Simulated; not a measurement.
Values are calculated unless marked as measured or tabulated.
Trend from Ac+ to Lr+: ionisation energy by Delta-SCF between NIST ground configurations, and size. Level of theory: scalar-relativistic Kohn-Sham, PBE, spin-polarised, spherical densities, point nucleus; open shells are filled with parallel spins first (spin-orbit coupling, left out, can overturn this in heavy ions) (a radial shooting solver on a logarithmic mesh with Libxc functionals).

species	configuration	IE (eV)	NIST (eV)	kind	-e(HOMO) (eV)	outermost	<r> outermost (bohr)
Ac+	[Rn] 7s2	11.759	11.75	semi-emp.	9.270 (7s)	7s	3.93
Th+	[Rn] 6d1 7s2	11.711	12.1	exp.	9.774 (6d)	7s	3.74
Pa+	[Rn] 5f2 7s2	12.618	11.9	semi-emp.	9.616 (7s)	7s	3.78
U+	[Rn] 5f3 7s2	11.283	11.6	exp.	9.747 (7s)	7s	3.73
Np+	[Rn] 5f4 6d1 7s1	10.063	11.5	semi-emp.	8.519 (6d)	7s	3.64
Pu+	[Rn] 5f6 7s1	12.085	11.5	semi-emp.	9.153 (5f)	7s	3.71
Am+	[Rn] 5f7 7s1	12.251	11.7	semi-emp.	9.478 (7s)	7s	3.66
Cm+	[Rn] 5f7 7s2	12.026	12.4	semi-emp.	10.216 (7s)	7s	3.54
Bk+	[Rn] 5f9 7s1	12.501	11.9	semi-emp.	8.357 (5f)	7s	3.58
Cf+	[Rn] 5f10 7s1	12.621	12.0	semi-emp.	9.330 (5f)	7s	3.54
Es+	[Rn] 5f11 7s1	12.743	12.2	semi-emp.	9.845 (7s)	7s	3.50
Fm+	[Rn] 5f12 7s1	12.867	12.4	semi-emp.	9.937 (7s)	7s	3.47
Md+	[Rn] 5f13 7s1	12.994	12.4	semi-emp.	10.032 (7s)	7s	3.43
No+	[Rn] 5f14 7s1	13.125	12.93	theory	10.130 (7s)	7s	3.39
Lr+	[Rn] 5f14 7s2	14.609	14.54	theory	11.472 (7s)	7s	3.17

Reference values: NIST Atomic Spectra Database (exp. = measured, semi-emp. = semi-empirical, theory = theoretical value adopted there). Open shells are spherical and high-spin; term and fine-structure splittings are not resolved. Spin-orbit splitting is averaged out at the scalar-relativistic level.

Timing: 30 timed runs behind this took 0.36 to 0.44 s of wall time each (median 0.41 s), on one thread (processor not recorded).
